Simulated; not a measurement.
The numbers below are computed, except where a source is named.
Species: Po51+. Configuration: [Ar] 3d10 4s2 4p3. Code: a radial shooting solver on a logarithmic mesh with Libxc functionals. Model: Dirac Kohn-Sham, exchange-only PBE, spin-unpolarised, spherical densities, finite nucleus; open shells fill j = l - 1/2 first; Fermi nuclear charge, rms radius 5.5628 fm.

Normalised radial functions P(r) = r R(r) (large component), r in bohr:

r	3d5/2	4d5/2
0.001373	0.0001	0.0001
0.001745	0.0002	0.0001
0.002218	0.0004	0.0003
0.00282	0.0008	0.0005
0.003585	0.0016	0.0011
0.004521	0.0030	0.0021
0.005747	0.0060	0.0040
0.007306	0.0116	0.0078
0.009287	0.0222	0.0150
0.01181	0.0419	0.0283
0.01489	0.0763	0.0514
0.01893	0.1387	0.0932
0.02406	0.2453	0.1641
0.03059	0.4190	0.2784
0.03889	0.6854	0.4502
0.04904	1.0480	0.6756
0.06234	1.5232	0.9494
0.07925	2.0401	1.1950
0.1007	2.4707	1.2800
0.1281	2.6431	1.0359
0.1628	2.4263	0.3558
0.2053	1.8663	-0.6184
0.261	1.1295	-1.5737
0.3318	0.5094	-1.9772
0.4218	0.1581	-1.6284
0.5363	0.0305	-0.8871
0.6763	0.0035	-0.3144
0.8597	0.0002	-0.0609
1.093	0.0000	-0.0058

3d5/2: eigenvalue -5262.5 eV, 0 radial nodes, <r> = 0.153 bohr, 90 % of the charge inside 0.235 bohr. 4d5/2 (empty): eigenvalue -2675.8 eV, 1 radial node at r = 0.178 bohr, <r> = 0.339 bohr, 90 % of the charge inside 0.492 bohr.

The calculation behind this took 0.08 s of wall time on one thread (processor not recorded).
